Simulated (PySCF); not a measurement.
Al2H8N2, neutral, multiplicity 1. Atoms are numbered in the order given.

```xyz
12

Al     0.0000     0.0000    -1.4302
Al     0.0000     0.0000     1.4302
N      0.0000    -1.3637     0.0000
H      0.8173    -1.9781     0.0000
H     -0.8173    -1.9781     0.0000
H     -1.4001     0.0000    -2.1828
H      1.4001     0.0000    -2.1828
N      0.0000     1.3637     0.0000
H      0.8173     1.9781     0.0000
H     -0.8173     1.9781     0.0000
H     -1.4001     0.0000     2.1828
H      1.4001     0.0000     2.1828
```

Geometry optimised at B3LYP-D3(BJ)/def2-SVP. The isomer is the one that the SMILES or the coordinates give; other isomers of the formula were not compared.

Computed with TDA-ωB97X/def2-SVPD run with PySCF.

Vertical excitations. Isolated molecule, no solvent. State labels are in the subgroup D2h.

### Question
List the lowest excited states. (The exact figures need the calculation; the answer reports its results.)

### Answer

| state | symmetry | energy (eV) | λ (nm) | f | main pairs |
|---|---|---|---|---|---|
| S1 | B1g | 7.15 | 173 | 0.000 | HOMO→LUMO+1 73 %, HOMO−1→LUMO+4 22 % |
| S2 | Au | 7.18 | 173 | 0.000 | HOMO−1→LUMO+1 72 %, HOMO→LUMO+4 23 % |
| S3 | B3g | 7.32 | 169 | 0.000 | HOMO−2→LUMO+1 89 % |
| S4 | B2g | 7.53 | 165 | 0.000 | HOMO−1→LUMO 61 %, HOMO−1→LUMO+3 20 %, HOMO→LUMO+8 10 % |
| S5 | B3u | 7.63 | 163 | 0.279 | HOMO→LUMO 71 %, HOMO→LUMO+3 17 % |
| S6 | B1u | 7.80 | 159 | 0.128 | HOMO−2→LUMO 78 %, HOMO−2→LUMO+3 14 % |
| S7 | B2g | 8.28 | 150 | 0.000 | HOMO→LUMO+2 39 %, HOMO−1→LUMO+3 22 %, HOMO−1→LUMO 16 %, HOMO−2→LUMO+6 14 % |
| S8 | B3u | 8.36 | 148 | 0.056 | HOMO−1→LUMO+2 46 %, HOMO→LUMO+3 32 %, HOMO→LUMO 10 % |
| S9 | B1u | 8.63 | 144 | 0.001 | HOMO−2→LUMO+3 38 %, HOMO−4→LUMO+1 32 %, HOMO−2→LUMO+5 10 %, HOMO−1→LUMO+6 6 % |
| S10 | B2u | 8.91 | 139 | 0.463 | HOMO−2→LUMO+4 64 %, HOMO−3→LUMO+1 28 % |
| T1 | B1g | 6.85 | 181 | 0 | HOMO→LUMO+1 69 %, HOMO−1→LUMO+4 22 % |
| T2 | Au | 6.87 | 180 | 0 | HOMO−1→LUMO+1 68 %, HOMO→LUMO+4 23 % |
| T3 | B3g | 7.09 | 175 | 0 | HOMO−2→LUMO+1 84 % |
| T4 | B2g | 7.27 | 170 | 0 | HOMO−1→LUMO 39 %, HOMO−1→LUMO+3 30 %, HOMO→LUMO+8 17 % |
Triplets are in the Tamm–Dancoff approximation.
